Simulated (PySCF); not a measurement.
NICS in isomers of C8H10S.

Probes without a nucleus sit at each ring's centroid and 1 Å off its mean plane on both sides; NICS is minus the shielding there, NICSzz its component along the normal. Level: GIAO PBE0/pcSseg-1 (PySCF, non-relativistic, gas phase) on the GFN2-xTB geometries, one conformer each. Atom numbers follow the mapped SMILES.

Question: Order these rings by mean NICS(1)zz, lowest (most negative) first (ppm).
A. ring C4–C5–C6–C7–C8–C9 in `[CH3:1][S:2][CH2:3][c:4]1[cH:5][cH:6][cH:7][cH:8][cH:9]1`
B. ring C6–C7–C8–C9 in `[CH2:1]=[CH:2][CH2:3][C:4](=[S:5])[C:6]1=[CH:7][CH2:8][CH2:9]1`
C. ring C3–S4–C5–C6–C7 in `[CH2:1]=[CH:2][c:3]1[s:4][cH:5][cH:6][c:7]1[CH2:8][CH3:9]`
D. ring C2–C3–C4–C5–C6–C8 in `[CH3:1][c:2]1[cH:3][cH:4][cH:5][c:6]([SH:7])[c:8]1[CH3:9]`

Answer: A (-28.2), D (-26.0), C (-21.5), B (0.0).

| SMILES | ring | NICS(0) | NICS(1) | NICS(1)zz | HOMA | rms pucker (Å) | ring atoms with four or more neighbours |
| --- | --- | --- | --- | --- | --- | --- | --- |
| CSCc1ccccc1 | 6-membered carbocycle; formal bonds all aromatic | -8.3 | -11.0 | -28.2 | 1.00 | 0.00 | 0 |
| Cc1cccc(S)c1C | 6-membered carbocycle; formal bonds all aromatic | -8.2 | -10.9 | -26.0 | 0.99 | 0.01 | 0 |
| C=Cc1sccc1CC | 5-membered ring with S; formal bonds all aromatic | -10.4 | -9.9 | -21.5 | 0.81 | 0.00 | 0 |
| C=CCC(=S)C1=CCC1 | 4-membered carbocycle; formal bonds 1 double, 3 single | -0.4 | -2.5 | 0.0 | – | 0.00 | 2 |

NICS(0) gives another order. The isotropic NICS(1) gives the same order. HOMA uses Krygowski's 1993 parameters; it is left out where a ring has a four-coordinate atom, a triple bond, no multiple bond or a kind of bond without parameters. NICS(1) and NICS(1)zz are means over the two faces.

Run times: 4 timed runs behind this (PBE0/pcSseg-1 NMR shielding; inputs of 19 atoms) took 30 to 51 s of wall time each, on one thread of Arm Neoverse V2 or Intel Xeon Platinum 8375C (where recorded). Some hosts were shared with other jobs.
